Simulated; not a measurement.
Values are calculated unless marked as measured or tabulated.
The silicon ion Si10+, configuration [He] 2s2. Code: a radial shooting solver on a logarithmic mesh with Libxc functionals. Model: scalar-relativistic Kohn-Sham, r2SCAN, spin-unpolarised, spherical densities, finite nucleus; meta-GGA in the generalised Kohn-Sham scheme; Fermi nuclear charge, rms radius 3.1224 fm.

Radial electron density D(r) = 4 pi r^2 rho(r):

| r (bohr) | D(r) (e/bohr) |
|---|---|
| 0.003585 | 0.2756 |
| 0.004343 | 0.3953 |
| 0.005305 | 0.5728 |
| 0.006428 | 0.8133 |
| 0.007788 | 1.147 |
| 0.009437 | 1.605 |
| 0.01153 | 2.253 |
| 0.01397 | 3.083 |
| 0.01692 | 4.158 |
| 0.0205 | 5.509 |
| 0.02504 | 7.220 |
| 0.03035 | 9.116 |
| 0.03677 | 11.15 |
| 0.04455 | 13.13 |
| 0.05441 | 14.80 |
| 0.06593 | 15.67 |
| 0.07989 | 15.47 |
| 0.0968 | 14.04 |
| 0.1182 | 11.38 |
| 0.1433 | 8.290 |
| 0.1736 | 5.495 |
| 0.2103 | 3.773 |
| 0.2569 | 3.433 |
| 0.3113 | 4.065 |
| 0.3771 | 4.707 |
| 0.457 | 4.556 |
| 0.5582 | 3.412 |
| 0.6763 | 1.946 |
| 0.8195 | 0.8035 |
| 0.9929 | 0.2274 |
| 1.213 | 0.03793 |
| 1.469 | 0.003941 |

D(r) has 2 maxima, at r = 0.0703, 0.405 bohr, and minima at 0.243 bohr, inside which lie 2.06 electrons.

Timing: the calculation behind this took 0.03 s of wall time on one thread (processor not recorded).
